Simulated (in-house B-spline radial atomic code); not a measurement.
# PBE hybrid excitations of Lr+

Method: PBE hybrid with 0.4 exact exchange. Computed with an all-electron radial atomic-structure program (B-spline basis): linear response of the closed shell [Rn] 5f14 7s2 with the functional's adiabatic kernel; scalar-relativistic (spin-free one-electron X2C), finite nucleus, no spin-orbit coupling, no double excitations, S, P, D and F terms only; shells from n = 5 respond. Only terms of natural parity with L up to 3 were computed.

Spin-orbit coupling is strong here, so these LS terms don't match observed levels.

Command:
```bash
python run_td.py task.json out
```
Settings (radii: box in bohr, nucleus in fm):
```
Z                        103
electrons                102
configuration            [Rn] 5f14 7s2
hamiltonian              x2c
method                   pbeh
box_radius               41.61
exact_exchange_fraction  0.4
rms_radius               5.94651
intervals                73
```

Cost of the run: 3.6 s on 1 thread of Intel(R) Xeon(R) Platinum 8488C (Sapphire Rapids), with other jobs on the host.

The lowest states, in the order of their Tamm-Dancoff energies; the method's threshold (minus the highest occupied level) is 12.427 eV. Labels give the largest channel, * marks a mixed state, and oscillator strengths are full-response dipole values. Semilocal kernels can invert the small singlet-triplet splittings of Rydberg terms. Energies in eV:

```csv
state,full response,Tamm-Dancoff,oscillator strength
7s → 6d 3D,2.401,2.528,-
7s → 6d 1D,3.525,3.575,-
7s → 7p 3P,?,?,-
7s → 7p 1P,5.747,5.867,2.11
7s → 8s 3S,7.962,7.968,-
7s → 8s 1S,8.295,8.310,-
7s → 7d 3D,9.256,9.260,-
7s → 7d 1D,?,?,-
7s → 8p 3P,9.435,9.441,-
7s → 8p 1P,9.575,9.590,0.0492
7s → 6f 3F,10.293,10.297,-
7s → 9s 3S,10.312,10.314,-
7s → 6f 1F,10.314,10.316,-
7s → 9s 1S,10.384,10.389,-
```

Q: Where does 7s → 7d 1D lie?

A: At 9.259 eV in full response, 9.263 eV in Tamm-Dancoff.

Q: Where does 7s → 7p 3P lie?

A: At 4.369 eV in full response, 4.460 eV in Tamm-Dancoff.

Q: How large is the singlet-triplet splitting of 7s → 6d (D terms) in Tamm-Dancoff?

A: 1.05 eV, from the unrounded values.

Q: What polarisabilities and dispersion coefficient does the method give?

A: Dipole 54.38 bohr³, quadrupole 764.7 bohr⁵, C6 575.7 hartree·bohr⁶ for two such species.
